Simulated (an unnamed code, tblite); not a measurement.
Cost and result up the ladder for In(NH2tBu)Me3 (C₇H₂₀InN) (29 atoms). Charge 0, multiplicity 1. Geometry: PBE-D4/def2-SVP.

```xyz
29

In   -0.3505   -0.5359   -1.7916
N     0.7312    0.5879    0.1141
C     0.3331    0.4960    1.5502
C     1.3145    1.3019    2.4211
C    -1.0857    1.0659    1.6797
C     0.3566   -0.9848    1.9515
H     1.7089    0.2775    0.0088
H     0.7333    1.5764   -0.1784
H     2.3490    0.9106    2.3255
H     1.0334    1.2475    3.4922
H     1.3223    2.3731    2.1298
H    -1.1215    2.1306    1.3669
H    -1.7997    0.5023    1.0490
H    -1.4269    1.0139    2.7321
H    -0.3483   -1.5742    1.3342
H     1.3687   -1.4209    1.8198
H     0.0758   -1.1004    3.0167
C    -2.3878    0.2998   -1.6922
H    -2.3680    1.3828   -1.4536
H    -3.0149   -0.2161   -0.9371
H    -2.8840    0.1850   -2.6779
C     0.0173   -2.6489   -1.2765
H     0.0005   -3.2646   -2.1994
H    -0.7490   -3.0544   -0.5855
H     1.0144   -2.7778   -0.8077
C     1.0995    0.4305   -3.1546
H     2.1448    0.1538   -2.9030
H     1.0155    1.5370   -3.1347
H     0.9174    0.1055   -4.1994
```

The unnamed code on 2 threads of AMD EPYC 7R13 on a shared host and a share (18 GiB) of an NVIDIA H100 80GB HBM3; xTB runs through tblite. Times are rough, summed over both states, and most runs start from the orbitals of an earlier one. ωB97M-V/def2-TZVP serves as the yardstick here, not as an exact answer. The other state is a doublet.

In the def2 sets In takes a core potential; there is no spin–orbit coupling. The xTB rows come from tblite. Single mean-field runs in def2-TZVP are fitted with def2-universal-jkfit.

Run but left out: PBE-D4/def2-TZVP (charge +1 doublet: an occupied level 0.22 eV above an empty one).

Raw xTB energies of ions are shifted by several eV.

```json
{"level": "GFN2-xTB", "functions": "61", "vertical IE (eV)": "12.03", "difference from ωB97M-V/def2-TZVP (eV)": "3.66"}
{"level": "ωB97M-V/def2-TZVP", "functions": "418", "vertical IE (eV)": "8.37", "difference from ωB97M-V/def2-TZVP (eV)": "0.00"}
{"level": "PBE0-D4/def2-TZVP (with forces)", "functions": "418", "vertical IE (eV)": "8.13", "difference from ωB97M-V/def2-TZVP (eV)": "-0.24"}
{"level": "GFN1-xTB", "functions": "81", "vertical IE (eV)": "12.65", "difference from ωB97M-V/def2-TZVP (eV)": "4.28"}
```

Task: Estimate how long each takes.

Result: PBE0-D4/def2-TZVP (with forces) 14 s; ωB97M-V/def2-TZVP 18 s. On shared hardware such times vary by a factor of up to 3.
